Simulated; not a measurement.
Relative stability

The two ends of one reaction step of CH$_{9}$BFN, singlet (PBE0-D4/def2-TZVP).

A:

| atom | x (Å) | y (Å) | z (Å) |
| --- | --- | --- | --- |
| B1 | -1.0208 | -1.2297 | -0.0897 |
| C2 | 1.6780 | 0.7155 | 1.4196 |
| H3 | -0.1356 | -2.0212 | -0.2126 |
| H4 | -1.4208 | -0.8688 | 0.9753 |
| H5 | -0.4420 | 0.8051 | -1.4584 |
| N6 | -1.5945 | -0.6819 | -1.2431 |
| H7 | 1.4182 | 1.2305 | 0.4949 |
| F8 | 0.0393 | 1.5716 | -1.7003 |
| H9 | 0.8768 | 0.8425 | 2.1478 |
| H10 | 2.6007 | 1.1338 | 1.8214 |
| H11 | 1.8212 | -0.3470 | 1.2215 |
| H12 | -2.4258 | -0.1118 | -1.2116 |
| H13 | -1.3946 | -1.0386 | -2.1650 |

B:

B1  (-0.224, -0.986, 0.326)
C2  (0.806, 0.054, 1.005)
H3  (0.327, -1.937, -0.194)
H4  (-1.114, -1.332, 1.078)
H5  (-0.380, 0.161, -1.590)
N6  (-1.015, -0.247, -0.908)
H7  (0.925, 1.684, -0.318)
F8  (0.624, 2.127, -1.084)
H9  (0.339, 0.987, 1.358)
H10  (1.681, 0.291, 0.376)
H11  (1.242, -0.393, 1.903)
H12  (-1.603, 0.510, -0.572)
H13  (-1.609, -0.920, -1.380)
(Å)

Computed with an electronic-structure code (basis: def2-TZVPP); correlated methods freeze the cores. B3LYP uses VWN-RPA correlation.

Q: Which structure is lower at CCSD(T), and by how much? (An estimate is asked for; the value comes from the calculation.)

A: The calculation gives: A, by 7.85 kcal/mol (electronic energy, against the other). By their contacts, A is a complex of BNH₄ ([BH2][NH2]) + CH₄ + HF and B is a complex of CH₈BN ([CH3][BH2][NH3]) + HF.

Q: Do the other methods give the same order? (A judgement: the text doesn't fix the answer.)

A: The calculation gives: Not all: SPW92 gives the other order.

```csv
method,E(B) − E(A) (kcal/mol)
SPW92,-2.27
PBE-D4,6.17
BLYP-D4,11.92
r2SCAN-D4,6.89
B97M-V,8.07
PBE0-D4,5.73
B3LYP-D4,11.09
r2SCAN0-D4,6.41
BHLYP-D4,11.10
CAM-B3LYP-D4,9.88
wB97X-V,8.03
wB97M-V,7.90
B2PLYP,10.98
PBE-QIDH,5.85
RPA on PBE,8.91
HF,18.65
MP2,7.34
CCSD,8.94
CCSD(T),7.85
```

T1 diagnostic: at most 0.011.

Labels in which every atom is bracketed show which atoms are joined, not bond orders.

For scale, one of the runs: CCSD(T)/def2-TZVPP, 250 basis functions, launched by `dft run in.yaml --threads 4 --pin off --events-out ev --progress --plain --max-ram 9574MiB`. Time: 2.5 min of wall clock on 4 CPU threads of an Intel Xeon; the host was shared. Peak host memory: 5.7 GiB.
